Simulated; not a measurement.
Program: an electronic-structure code.

input.yaml

```yaml
crystal:
  periodic: [false, false, false]
  atoms:
    - { symbol: Ga, position_ang: [0.657483, 0.04116, 0.024871] }
    - { symbol: "N", position_ang: [0.950076, -0.030194, 1.813467] }
    - { symbol: H, position_ang: [0.199397, -0.116034, 2.489615] }
    - { symbol: H, position_ang: [1.867728, 0.011213, 2.24172] }
    - { symbol: H, position_ang: [1.745408, 0.173737, -1.075831] }
    - { symbol: Cl, position_ang: [-1.436891, -0.079883, -0.506142] }
basis:
  gaussian: { orbitals: def2-TZVP }
hamiltonian:
  xc: pbe
  dispersion: d4
neb:
  order_check: false
  images: 0
  f_tol: 0.05
  max_iterations: 8
  spring: 50.0
  final_atoms:
    - { symbol: Ga, position_ang: [0.25144621, -1.09262078, -0.67683653] }
    - { symbol: "N", position_ang: [1.29462605, 0.14506388, 1.16549363] }
    - { symbol: H, position_ang: [0.44340705, 0.60432473, 1.50638159] }
    - { symbol: H, position_ang: [1.68620183, -0.41614887, 1.92601482] }
    - { symbol: H, position_ang: [1.98102159, 0.86259473, 0.91959352] }
    - { symbol: Cl, position_ang: [-1.67350173, -0.10321469, 0.14705296] }
  initial_path:
    images:
      - { positions_ang: [[0.657483, 0.04116, 0.024871], [0.950076, -0.030194, 1.813467], [0.199397, -0.116034, 2.489615], [1.867728, 0.011213, 2.24172], [1.745408, 0.173737, -1.075831], [-1.436891, -0.079883, -0.506142]] }
      - { positions_ang: [[0.4933942, 0.03294582, 0.01843879], [1.05934087, -0.02470564, 1.76420996], [0.276624, -0.15688255, 2.40307521], [1.96690503, 0.0723782, 2.21863927], [1.74889092, 0.13021782, -0.75620804], [-1.56195401, -0.05395464, -0.66045519]] }
      - { positions_ang: [[0.32930539, 0.02473164, 0.01200658], [1.16860573, -0.01921727, 1.71495291], [0.353851, -0.1977311, 2.31653543], [2.06608205, 0.13354339, 2.19555854], [1.75237385, 0.08669863, -0.43658508], [-1.68701702, -0.02802629, -0.81476838]] }
      - { positions_ang: [[0.16521659, 0.01651746, 0.00557437], [1.2778706, -0.01372891, 1.66569587], [0.431078, -0.23857965, 2.22999564], [2.16525908, 0.19470859, 2.17247781], [1.75585677, 0.04317945, -0.11696212], [-1.81208004, -0.00209793, -0.96908157]] }
      - { positions_ang: [[0.00112778, 0.00830328, -0.00085784], [1.38713547, -0.00824055, 1.61643882], [0.508305, -0.27942821, 2.14345586], [2.2644361, 0.25587379, 2.14939708], [1.75933969, -0.00033974, 0.20266084], [-1.93714305, 0.02383042, -1.12339476]] }
      - { positions_ang: [[0.06370739, -0.26692773, -0.16985251], [1.36400811, 0.03008556, 1.50370252], [0.49208051, -0.05848997, 1.98418729], [2.11987754, 0.08786812, 2.09355152], [1.81476017, 0.21539388, 0.38189401], [-1.87123272, -0.00793085, -0.80578283]] }
      - { positions_ang: [[0.12628699, -0.54215875, -0.33884718], [1.34088076, 0.06841167, 1.39096622], [0.47585603, 0.16244826, 1.82491873], [1.97531897, -0.08013754, 2.03770595], [1.87018064, 0.43112749, 0.56112718], [-1.80532239, -0.03969213, -0.4881709]] }
      - { positions_ang: [[0.1888666, -0.81738977, -0.50784185], [1.3177534, 0.10673778, 1.27822993], [0.45963154, 0.38338649, 1.66565016], [1.8307604, -0.2481432, 1.98186039], [1.92560112, 0.64686111, 0.74036035], [-1.73941206, -0.07145341, -0.17055897]] }
      - { positions_ang: [[0.25144621, -1.09262078, -0.67683653], [1.29462605, 0.14506388, 1.16549363], [0.44340705, 0.60432473, 1.50638159], [1.68620183, -0.41614887, 1.92601482], [1.98102159, 0.86259473, 0.91959352], [-1.67350173, -0.10321469, 0.14705296]] }
```

Command:

```bash
$ dft run input.yaml --threads 4 --pin off --max-ram 5120MiB --backend cpu --events-out ev --progress --plain --runs-dir out
```

Does this input run?

The input was rejected before any iteration.

```
Error: 2 input errors — fix all and re-run
  1. invalid value for `neb.images`: must be ≥ 1; got 0
  2. invalid value for `neb.initial_path`: its number of entries is 9 where neb.images is 0 — a listed band holds both endpoints and every movable image in path order, neb.images + 2 = 2 entries, and is never re-spaced: set neb.images to 7, or list 2 entries
```

Time and hardware: the PBE-D4/def2-TZVP path search behind this (6 atoms in its input) lasted 0.04 s of wall time on 4 threads of Intel Xeon Platinum 8175M (Skylake/Cascade Lake). The host was shared with other jobs. The program was a development build.
